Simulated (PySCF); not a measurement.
Structure with atom numbers: `[CH3:1][CH2:2][B:3]1[CH2:4][CH2:5][CH2:6][CH2:7][CH2:8]1`. Each H is labelled by its parent atom.

Geometry: PBE0-D3(BJ)/def2-SVP; GIAO absolute shieldings from PySCF 2.14, gas phase, non-relativistic, averaged over equivalent atoms.

At PBE0/pcSseg-1 (211 basis functions, 76 s wall time on 1 thread of an Intel Xeon, shared host):
| atoms | σ (ppm) |
| --- | --- |
| C6 | 154.3 |
| C4/C8 | 156.7 |
| C5/C7 | 157.9 |
| C2 | 159.0 |
| C1 | 174.9 |
| B3 | 15.1 |
| H(C5)/H(C7) | 29.74 |
| H(C6) | 29.80 |
| H(C4)/H(C8) | 30.12 |
| H(C2) | 30.20 |
| H(C1) | 30.28 |

Q: Predict the values at wB97X-D/pcSseg-1 on the same geometry.

A: 
| atoms | σ at wB97X-D/pcSseg-1 | change |
| --- | --- | --- |
| C6 | 155.2 | +0.9 |
| C4/C8 | 158.5 | +1.8 |
| C5/C7 | 158.9 | +1.0 |
| C2 | 160.9 | +1.9 |
| C1 | 175.0 | +0.1 |
| B3 | 19.4 | +4.3 |
| H(C5)/H(C7) | 29.92 | +0.18 |
| H(C6) | 29.98 | +0.18 |
| H(C4)/H(C8) | 30.33 | +0.21 |
| H(C2) | 30.40 | +0.20 |
| H(C1) | 30.41 | +0.13 |

The largest change is at B3 (boron bonded to 3 C, in a 6-membered ring). Cost: 211 basis functions, 69 s wall time on 1 thread of an Intel Xeon, shared host. The order of the carbon signals is the same at both levels.

A carbon bonded to boron is broadened by the quadrupolar boron nucleus and is often missing from a measured spectrum.
